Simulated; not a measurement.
Cost and result for the atomization energy of CH8BGeN (`B[CH2][GeH2][NH2]`) (12 atoms, 11 bonds).

```xyz
12

B    -1.899   -0.260    0.028
C    -0.717   -0.461   -0.914
Ge    0.578    0.689    0.077
N     1.836   -0.447    0.790
H    -2.668    0.644   -0.144
H    -2.019   -0.940    1.007
H    -0.239   -1.442   -0.909
H    -0.790   -0.045   -1.917
H     1.124    1.744   -0.911
H    -0.059    1.419    1.276
H     2.405   -0.028    1.512
H     2.447   -0.872    0.106
```

Total charge 0; spin multiplicity 1. Correlated methods include outer-core shells of Ge, which these sets cover unevenly. Scalar relativity is left out up to krypton. The geometry is a stationary point of PBE0-D4/def2-TZVP. It is one conformer, not always the lowest. Program: an electronic-structure code. All runs use 4 threads of an Arm Neoverse V1 on a shared host. Times are those of one run each, without the atoms' runs, and a repeat can differ threefold. Electronic energies, without spin–orbit coupling; frozen cores. CCSD(T)/CBS adds CCSD(T) − MP2 in def2-TZVPP to the MP2 limit, and its time is that of the two runs behind it. T1 = 0.011. With those shells the extrapolation isn't a true limit. B3LYP takes the VWN-RPA correlation (the form of Gaussian; ORCA's B3LYP/G).

CCSD(T)/CBS is a level of theory with its own doubt, some kJ/mol a heavy atom from the limit and from the frozen cores, so smaller differences don't rank the functionals.

```
                             level  functions  wall time  atomization (kcal/mol)  difference from CCSD(T)/CBS  per bond
   PBE-D4/def2-TZVPP (with forces)        253      2.7 s                   965.9                          7.9       0.7
                PBE0-D4/def2-TZVPP        253      3.2 s                   955.9                         -2.1      -0.2
r2SCAN-D4/def2-TZVPP (with forces)        253      5.5 s                   958.5                          0.5       0.0
 B3LYP-D4/def2-TZVPP (with forces)        253      5.5 s                   959.3                          1.3       0.1
                 B2PLYP/def2-TZVPP        253        6 s                   948.6                         -9.4      -0.9
                ωB97X-V/def2-TZVPP        253      8.5 s                   961.9                          3.9       0.4
  ωB97M-V/def2-TZVPP (with forces)        253       13 s                   959.0                          1.0       0.1
                    MP2/def2-QZVPP        500       30 s                   953.2                         -4.8      -0.4
                CCSD(T)/def2-TZVPP        253    3.4 min                   937.3                        -20.7      -1.9
                 CCSD(T)/CBS(def2)          –    3.9 min                   958.0                          0.0       0.0
```

The D4 term adds +8.3 kcal/mol with B3LYP and +4.4 kcal/mol with PBE0; it sums over pairs of atoms, weighted by their polarisabilities, and B3LYP, whose exchange is more repulsive, gets the larger term. In def2-TZVPP, CCSD(T) changes the Hartree–Fock value by +232.0 kcal/mol (the triples alone add +11.3 kcal/mol) and MP2 changes it by +235.8 kcal/mol; breaking electron pairs costs correlation energy, which Hartree–Fock lacks. From PBE to PBE0 (25 % exact exchange), in def2-TZVPP and without D4, the atomization energy moves by −9.1 kcal/mol: exact exchange takes away binding that semilocal exchange gives to molecules.

For some Ge, Se and Sn compounds the MP2-based and the directly extrapolated limit differ by 10 to 25 kJ/mol.
